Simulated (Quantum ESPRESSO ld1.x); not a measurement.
ld1.x (Quantum ESPRESSO 7.5) input

```
 &input
    zed=86.0,
    iswitch=1,
    rel=2,
    dft='EV93',
    config='[Xe] 4f14 5d9.5 6s2 6p5 7p0.5',
    rel_dist='energy',
    verbosity='high',
    lsmall=.true.,
    prefix='ld1',
    max_out_wfc=37,
    file_charge='ld1.rho',
 /
```

Command: `OMP_NUM_THREADS=1 ld1.x < ld1.in > ld1.out`

Output (excerpt):

```
     Program LD1 v.7.5 starts

     --------------------------- All-electron run ----------------------------

     dirac relativistic calculation

     atomic number is 86.00
     dft =EV93   lsd =0 sic =0 latt =0  beta=0.20 tr2=1.0E-14
     Exchange-correlation= EV93
                           (   1   4  25   0   0   0   0)
     mesh =2133 r(mesh) =  99.64887 a.u. xmin = -8.00 dx = 0.00800
     1 Ry =  13.60569312 eV, c = 137.03599908

     n l j   nl                  e(Ry)          e(Ha)          e(eV)
     Spin orbit split results
     1 0 0.5 1S 1( 2.00)   -7237.923768353   -3618.961884177 -98476.9696398
     2 0 0.5 2S 1( 2.00)   -1317.678114496    -658.839057248 -17927.9240607
     2 1 0.5 2P 1( 2.00)   -1266.922327628    -633.461163814 -17237.3564004
     2 1 1.5 2P 1( 4.00)   -1064.811068343    -532.405534172 -14487.4926298
     3 0 0.5 3S 1( 2.00)    -323.982453219    -161.991226610  -4408.0058357
     3 1 0.5 3P 1( 2.00)    -301.148610043    -150.574305021  -4097.3355727
     3 1 1.5 3P 1( 4.00)    -255.423487036    -127.711743518  -3475.2135810
     4 0 0.5 4S 1( 2.00)     -78.115239980     -39.057619990  -1062.8119834
     4 1 0.5 4P 1( 2.00)     -68.078682065     -34.039341032   -926.2576564
     4 1 1.5 4P 1( 4.00)     -56.591823982     -28.295911991   -769.9709904
     3 2 1.5 3D 1( 4.00)    -218.757456678    -109.378728339  -2976.3468239
     3 2 2.5 3D 1( 6.00)    -209.187417225    -104.593708612  -2846.1398040
     5 0 0.5 5S 1( 2.00)     -15.850454614      -7.925227307   -215.6564213
     5 1 0.5 5P 1( 2.00)     -12.224575058      -6.112287529   -166.3238168
     5 1 1.5 5P 1( 4.00)      -9.825095053      -4.912547527   -133.6772282
     4 2 1.5 4D 1( 4.00)     -40.459464360     -20.229732180   -550.4790560
     4 2 2.5 4D 1( 6.00)     -38.318913603     -19.159456801   -521.3553793
     4 3 2.5 4F 1( 6.00)     -17.265524803      -8.632762401   -234.9094321
     4 3 3.5 4F 1( 8.00)     -16.747779430      -8.373889715   -227.8651474
     5 2 1.5 5D 1( 4.00)      -4.625504138      -2.312752069    -62.9331898
     5 2 2.5 5D 1( 5.50)      -4.295180888      -2.147590444    -58.4389131
     6 0 0.5 6S 1( 2.00)      -2.473893494      -1.236946747    -33.6590357
     6 1 0.5 6P 1( 2.00)      -1.578154570      -0.789077285    -21.4718868
     6 1 1.5 6P 1( 3.00)      -1.265932969      -0.632966484    -17.2238955
     7 1 0.5 7P 1( 0.50)      -0.374669188      -0.187334594     -5.0976340
     7 1 1.5 7P 1( 0.00)      -0.338113349      -0.169056675     -4.6002665
     Averaged results
     1 0     1S 1( 2.00)   -7237.923768353   -3618.961884177 -98476.9696398
     2 0     2S 1( 2.00)   -1317.678114496    -658.839057248 -17927.9240607
     2 1     2P 1( 6.00)   -1132.181488105    -566.090744052 -15404.1138867
     3 0     3S 1( 2.00)    -323.982453219    -161.991226610  -4408.0058357
     3 1     3P 1( 6.00)    -270.665194705    -135.332597353  -3682.5875782
     4 0     4S 1( 2.00)     -78.115239980     -39.057619990  -1062.8119834
     4 1     4P 1( 6.00)     -60.420776676     -30.210388338   -822.0665457
     3 2     3D 1(10.00)    -213.015433006    -106.507716503  -2898.2226119
     5 0     5S 1( 2.00)     -15.850454614      -7.925227307   -215.6564213
     5 1     5P 1( 6.00)     -10.624921721      -5.312460861   -144.5594244
     4 2     4D 1(10.00)     -39.175133906     -19.587566953   -533.0048500
     4 3     4F 1(14.00)     -16.969670304      -8.484835152   -230.8841266
     5 2     5D 1( 9.50)      -4.427310188      -2.213655094    -60.2366238
     6 0     6S 1( 2.00)      -2.473893494      -1.236946747    -33.6590357
     6 1     6P 1( 5.00)      -1.370006836      -0.685003418    -18.6398926
     7 1     7P 1( 0.50)      -0.350298629      -0.175149315     -4.7660556

     final scf error:  6.1E-15 reached in  35 iterations

     Etot =  -47247.340347 Ry,  -23623.670174 Ha, -642832.813644 eV

     Ekin =   56090.700976 Ry,   28045.350488 Ha,  763152.864532 eV
     Encl = -120380.903097 Ry,  -60190.451548 Ha,-1637865.625400 eV
     Eh   =   17897.849375 Ry,    8948.924687 Ha,  243512.646157 eV
     Exc  =    -854.987602 Ry,    -427.493801 Ha,  -11632.698933 eV
```

Run on one thread of a shared host, so times are rough (Intel(R) Xeon(R) Processor @ 2.60GHz): 0.91 s of CPU time, 0.97 s wall, 35 iterations on 2133 mesh points.
